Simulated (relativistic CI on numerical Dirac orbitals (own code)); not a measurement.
## Magnetism of Cm2+, 5f8, in a crystal field

Calculated by Dirac-Coulomb-Breit CI, orbitals from a KLI potential per configuration, a model potential for QED, valence Slater integrals scaled by 0.7, one configuration in a parametric crystal field (own radial code).

Field parameters in Wybourne normalisation. The field is a parameter set, without covalency.

S is read from ⟨S²⟩ = S(S + 1).

Powder χT (cm³ K mol⁻¹) by Van Vleck's formula, with temperature-independent terms:

```csv
Field,2 K,5 K,10 K,20 K,50 K,100 K,200 K,300 K
"C2v, B20 = 1180, B22 = 210, B40 = -1240, B42 = -780, B44 = -220, B60 = -70, B62 = 520, B64 = 890, B66 = 50 cm⁻¹",9.12,9.17,9.22,9.3,9.56,9.94,10.4,10.6
"D4h, B20 = 2130, B40 = -570, B44 = -20, B60 = -420, B64 = 1280 cm⁻¹",9.33,9.35,9.38,9.45,9.63,9.93,10.3,10.6
```

Question: For C2v, B20 = 1180, B22 = 210, B40 = -1240, B42 = -780, B44 = -220, B60 = -70, B62 = 520, B64 = 890, B66 = 50 cm⁻¹: what effective moment follows at 300 K?

Answer: μ_eff = √(8χT) = 9.23 μB. The LS value g√(J(J + 1)) of the free ion's ⁷F6 level is 9.72 μB. The level holds only 70 % of that term, so intermediate coupling accounts for much of any difference.
